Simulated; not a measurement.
A nudged elastic band was laid between two geometries of BClF2 + CH4 (9 atoms, charge 0, multiplicity 1).

Method: UKS PBE0-D4/def2-SVP.

```
movable images  : 7
climbing image  : yes
spring          : 5.0 eV/Å²
optimiser       : quadratic models (default)
start path      : through a guess of the saddle point
force threshold : 0.05 eV/Å
iteration limit : 54
end points      : relaxed
```

Image 0:

```xyz
9
Properties=species:S:1:pos:R:3
B -1.426 -0.752 -0.799
Cl -0.800 -2.380 -0.824
F -1.247 0.043 -1.826
F -2.098 -0.316 0.238
H 1.276 -0.404 0.582
C 1.112 0.680 0.642
H 2.023 1.162 1.023
H 0.886 1.077 -0.357
H 0.275 0.889 1.321
```

Image 8:

```xyz
9
Properties=species:S:1:pos:R:3
B -0.599 0.331 -0.459
Cl 0.412 -2.661 -0.008
F -0.719 0.352 -1.774
F -1.617 -0.228 0.196
H -0.760 -2.319 0.405
C 0.601 0.988 0.279
H 1.538 0.844 -0.277
H 0.424 2.077 0.334
H 0.720 0.616 1.305
```

Q: Which bonds break or form, and what moves?

A: Bonds broken: B1–Cl2, H5–C6. Bonds formed: B1–C6, Cl2–H5. BClF2 + CH4 becomes CH3BF2 + ClH.

Q: Give the energies along the band, and the barrier.

A: It converged. The highest image is number 4 of 0 to 8, 1.90 eV above the first end and 1.23 eV above the last; the last end lies 0.67 eV above the first. Neighbouring images differ by up to 1.4 eV, so the band resolves the path poorly. A vibrational analysis at the climbing image gives one clearly imaginary mode, 995i cm⁻¹, and a faint second one (14i cm⁻¹) that may be numerical noise or a soft torsion: probably a first-order saddle point. The orbitals stay closed-shell, which can raise the energy where a bond breaks towards radicals; this wasn't checked here.

| image | path coordinate (Å) | energy (eV) | B1–Cl2 (Å) | H5–C6 (Å) | B1–C6 (Å) |
| --- | --- | --- | --- | --- | --- |
| 0 | 0.00 | 0.00 | 1.74 | 1.10 | 3.25 |
| 1 | 0.87 | 0.01 | 1.74 | 1.10 | 3.26 |
| 2 | 1.74 | 0.05 | 1.75 | 1.10 | 3.01 |
| 3 | 2.62 | 0.49 | 1.79 | 1.11 | 2.38 |
| 4 | 3.49 | 1.90 | 2.13 | 1.40 | 1.71 |
| 5 | 4.44 | 0.88 | 2.85 | 2.14 | 1.57 |
| 6 | 5.39 | 0.74 | 3.08 | 2.99 | 1.56 |
| 7 | 6.35 | 0.71 | 3.14 | 3.37 | 1.56 |
| 8 | 7.30 | 0.67 | 3.19 | 3.58 | 1.55 |

Q: What is the geometry of the highest image?

A: 
```xyz
9
Properties=species:S:1:pos:R:3
B -0.692 -0.171 -0.483
Cl -0.164 -2.207 -0.168
F -0.563 0.051 -1.789
F -1.874 0.007 0.104
H 0.407 -0.820 0.257
C 0.571 0.565 0.412
H 1.600 0.517 0.029
H 0.172 1.555 0.131
H 0.544 0.502 1.508
```

Time of the run: 10 min on 2 threads of Arm Neoverse V1, with other jobs on the host, peak memory 0.27 GiB.
